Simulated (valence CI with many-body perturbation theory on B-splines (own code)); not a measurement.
Energy levels of Mc⁸⁴⁺

Computed by configuration interaction combined with many-body perturbation theory (CI+MBPT): three valence electrons over a frozen Dirac-Fock core [Ar] 3d10, a basis of 9 s, 9 p, 8 d, 6 f, 3 g, 1 h functions for each j, with the one-electron correlation potential Σ1, the two-electron term Σ2, the three-electron term Σ3, Breit, model QED; selected CI, second order for the rest, scaled by the run's own slope (own B-spline code, finite nucleus).

The last digits are not significant, and no measured levels were compared; by estimate large intervals hold to a few tenths of a per cent, small ones and those within an open d or f shell to about a per cent. The start configuration was taken from a lighter ion of the sequence.

Levels 1 to 34 of 34, with energies above the lowest level, (4s^2 4p1/2) J=1/2. "Leading %" is the weight of the configuration and term that name the level; weights of strongly mixed levels are sums over their largest components and can fall short, so below about 35 % the name and the second component can differ from the true leading terms, or belong to a minority configuration. In the jj column 3d3/2^4 stands for four electrons in 3d with j = 3/2.

```tsv
No.	Configuration	Term	J	E (× 10³ cm⁻¹)	Leading %	g	Leading jj
1	4s²4p	²P°	1/2	0.00	100	0.641	4s^2 4p1/2 (100 %)
2	4s4p²	⁴P	1/2	1757.3	47	2.011	4s 4p1/2^2 (100 %)
3	4s²4p	²P°	3/2	9138.6	100	1.318	4s^2 4p3/2 (100 %)
4	4s4p²	⁴P	3/2	10671	86	1.603	4s 4p1/2 4p3/2 (100 %)
5	4s4p²	²D	5/2	10807	65	1.319	4s 4p1/2 4p3/2 (100 %)
6	4s4p²	²D	3/2	10968	54	1.020	4s 4p1/2 4p3/2 (96 %)
7	4s4p²	²P	1/2	10993	68	1.307	4s 4p1/2 4p3/2 (100 %)
8	4s²4d	²D	3/2	11727	95	0.793	4s^2 4d3/2 (95 %)
9	4p³	²P°	3/2	12721	47	1.303	4p1/2^2 4p3/2 (94 %)
10	4s4p4d	⁴F°	3/2	13127	75	0.514	4s 4p1/2 4d3/2 (98 %)
11	4s4p4d	²F°	5/2	13263	37	1.002	4s 4p1/2 4d3/2 (100 %)
12	4s²4d	²D	5/2	13289	99	1.186	4s^2 4d5/2 (99 %)
13	4s4p4d	⁴D°	1/2	13458	52	0.425	4s 4p1/2 4d3/2 (100 %)
14	4s4p4d	²P°	3/2	13500	33	1.221	4s 4p1/2 4d3/2 (96 %)
15	4s4p4d	⁴P°	5/2	14835	38	1.346	4s 4p1/2 4d5/2 (100 %)
16	4s4p4d	²F°	7/2	14948	42	1.223	4s 4p1/2 4d5/2 (99 %)
17	4s4p4d	²F°	5/2	15032	50	1.033	4s 4p1/2 4d5/2 (99 %)
18	4s4p4d	²P°	3/2	15052	40	1.122	4s 4p1/2 4d5/2 (99 %)
19	4p²4d	²D	3/2	15133	43	0.780	4p1/2^2 4d3/2 (99 %)
20	4s²4f	²F°	5/2	15850	99	0.844	4s^2 4f5/2 (99 %)
21	4s²4f	²F°	7/2	16371	99	1.130	4s^2 4f7/2 (99 %)
22	4p²4d	²D	5/2	16824	37	1.183	4p1/2^2 4d5/2 (97 %)
23	4s4p4f	⁴G	5/2	17370	67	0.692	4s 4p1/2 4f5/2 (99 %)
24	4s4p4f	²G	7/2	17490	37	0.984	4s 4p1/2 4f5/2 (99 %)
25	4s4p4f	²D	5/2	17562	31	1.057	4s 4p1/2 4f5/2 (99 %)
26	4s4p4f	⁴F	3/2	17567	46	0.650	4s 4p1/2 4f5/2 (100 %)
27	4s4p4f	⁴D	7/2	17922	39	1.219	4s 4p1/2 4f7/2 (100 %)
28	4s4p4f	²G	9/2	18042	42	1.172	4s 4p1/2 4f7/2 (100 %)
29	4s4p4f	²G	7/2	18079	43	1.046	4s 4p1/2 4f7/2 (99 %)
30	4s4p4f	²D	5/2	18103	42	1.067	4s 4p1/2 4f7/2 (97 %)
31	4p²4f	²F°	5/2	19354	42	0.842	4p1/2^2 4f5/2 (100 %)
32	4s4p²	⁴P	5/2	19880	65	1.445	4s 4p3/2^2 (100 %)
33	4p²4f	²F°	7/2	19909	38	1.130	4p1/2^2 4f7/2 (100 %)
34	4s4p²	²S	1/2	20126	67	1.962	4s 4p3/2^2 (100 %)
```

The ionisation energy to 4s² ¹S0 of the next ion comes out as 8428.4 eV. All 34 levels together are meant to be complete up to 20128 × 10³ cm⁻¹.

The run behind this needed 54 s of wall time on one thread of Arm Neoverse N1. The host was shared with other jobs.
